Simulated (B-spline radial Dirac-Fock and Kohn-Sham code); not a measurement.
## Subshell cross sections of Cf⁵⁺, photon energy 2770 eV

System: Cf⁵⁺, 1s2 2s2 2p6 3s2 3p6 3d10 4s2 4p6 4d10 4f14 5s2 5p6 5d10 5f7 6s2 6p6.

Level of theory: independent-particle photoionisation in a Dirac-Hartree-Slater potential with a Latter tail, all multipoles, thresholds from Dirac-Fock ΔSCF; a B-spline atomic structure program. The asymmetry parameter β is from the dipole term alone. Kinetic energies are from the vacuum level. Open shells are spread statistically over j, without multiplet splitting.

| subshell | electrons | binding (eV) | kinetic (eV) | σ (kb) | β |
| --- | --- | --- | --- | --- | --- |
| 4s | 2 | 1897.9 | 872.1 | 13.0 | 1.46 |
| 4p1/2 | 2 | 1706.9 | 1063.1 | 13.7 | 1.22 |
| 4p3/2 | 4 | 1373.7 | 1396.3 | 51.0 | 1.24 |
| 4d3/2 | 4 | 1072.8 | 1697.2 | 68.8 | 1.06 |
| 4d5/2 | 6 | 1013.0 | 1757.0 | 98.4 | 1.26 |
| 4f5/2 | 6 | 614.9 | 2155.1 | 69.8 | 1.06 |
| 4f7/2 | 8 | 599.0 | 2171.0 | 87.1 | 1.06 |
| 5s | 2 | 497.5 | 2272.5 | 4.53 | 1.59 |
| 5p1/2 | 2 | 417.8 | 2352.2 | 4.68 | 1.57 |
| 5p3/2 | 4 | 334.0 | 2436.0 | 14.1 | 1.47 |
| 5d3/2 | 4 | 214.2 | 2555.8 | 14.6 | 1.28 |
| 5d5/2 | 6 | 201.4 | 2568.6 | 20.4 | 1.41 |
| 5f5/2 | 3 | 73.50 | 2696.5 | 4.22 | 1.13 |
| 5f7/2 | 4 | 71.60 | 2698.4 | 5.21 | 1.11 |
| 6s | 2 | 126.6 | 2643.4 | 1.07 | 1.62 |
| 6p1/2 | 2 | 98.89 | 2671.1 | 0.996 | 1.62 |
| 6p3/2 | 4 | 82.25 | 2687.7 | 2.73 | 1.51 |

Branching ratios of the spin-orbit partners (statistical value in brackets): 4p 3.72 (2.00), 4d 1.43 (1.50), 4f 1.25 (1.33), 5p 3.00 (2.00), 5d 1.40 (1.50), 5f 1.23 (1.33), 6p 2.74 (2.00).

Values without a named source are computed, but for edge energies of neutral atoms, which are taken from tables.
